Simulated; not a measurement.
Basis sets compared for InMe2I (C2H6IIn). Charge 0, multiplicity 1. Geometry PBE0-D4/def2-SVP. The program on 4 threads of Arm Neoverse V1 on a shared host; times are rough, and most runs start from earlier orbitals.

```xyz
10

In   -0.323   -0.100   -0.331
C    -0.717    1.767    0.664
H     0.100    2.478    0.464
H    -0.783    1.612    1.752
H    -1.662    2.184    0.293
C     1.194   -1.619   -0.175
H     1.027   -2.380   -0.949
H     1.149   -2.091    0.818
H     2.193   -1.175   -0.303
I    -2.177   -0.675   -2.235
```

In the def2 sets I, In take a core potential; there is no spin–orbit coupling.

Binding counts from free atoms (In doublet, C triplet, H doublet, I doublet) in the same basis, without a counterpoise term.

```tsv
level	functions	energy (Eh)	HOMO (eV)	LUMO (eV)	binding per atom (eV)	wall time
PBE-D4/def2-SVP	110	-567.5176	-5.71	-2.01	3.42	0.95 s
PBE0-D4/def2-SVP	110	-567.5645	-6.85	-1.33	3.39	1.6 s
```

Problem. Estimate the rows for PBE-D4/def2-TZVP, PBE0-D4/def2-TZVP.

Solution. 
| level | functions | energy (Eh) | HOMO (eV) | LUMO (eV) | binding per atom (eV) | wall time |
| --- | --- | --- | --- | --- | --- | --- |
| PBE-D4/def2-TZVP | 198 | -567.6286 | -5.84 | -2.08 | 3.42 | 1.9 s |
| PBE0-D4/def2-TZVP | 198 | -567.6702 | -6.94 | -1.38 | 3.39 | 2.8 s |
